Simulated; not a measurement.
Several settings on one geometry of the cluster Cr₂C₂ (the lowest singlet isomer of a short search) (that of the charge 0 singlet, PBE-D4/def2-SVP). The program on 4 threads of AMD EPYC 9R45 on a shared host; times are rough.

```
atom    x (Å)    y (Å)    z (Å)
 Cr1   0.6975  -1.0285  -0.0616
 Cr2   0.0226  -0.1669   1.2328
  C3  -0.6376   0.0953  -0.9278
  C4  -0.0825   1.1002  -0.2434
```

Totals from different functionals, basis sets or treatments of relativity can't be compared as stabilities.

At PBE-D4/def2-SVP a triplet lies 0.26 eV below the restricted singlet of charge 0, at its own geometry.

Question: Give the basis size and estimate the energy, ⟨S²⟩ and time of these runs.

| run | method | charge | state | further keys |
| --- | --- | --- | --- | --- |
| 1 | RKS PBEsol-D4/cc-pVDZ | 0 | singlet | final_grid: {core_spheres: 8, valence_spheres: 7, degree: 23}; scf: {omitted_lower_state_checks: [starts]} |
| 2 | RKS PBE0-D3(BJ)/def2-TZVPD | 0 | singlet | scf: {omitted_lower_state_checks: [starts]}; forces asked |
| 3 | RKS ωB97M-V/def2-TZVPD | 0 | singlet | point_charges: [{charge: -1.00, position_ang: [5.641, -0.066, -0.001]}]; scf: {omitted_lower_state_checks: [starts]} |

Answer: 
| run | functions | energy (Eh) | ⟨S²⟩ | wall time |
| --- | --- | --- | --- | --- |
| 1 | 114 | -2162.0714 | – | 0.4 s |
| 2 | 170 | -2164.3643 | – | 1.8 s |
| 3 | 170 | -2164.7251 | – | 10 s |

The restricted singlet is unstable towards broken spin symmetry at other levels; at RKS PBEsol-D4/cc-pVDZ, RKS PBE0-D3(BJ)/def2-TZVPD, RKS ωB97M-V/def2-TZVPD this wasn't settled.
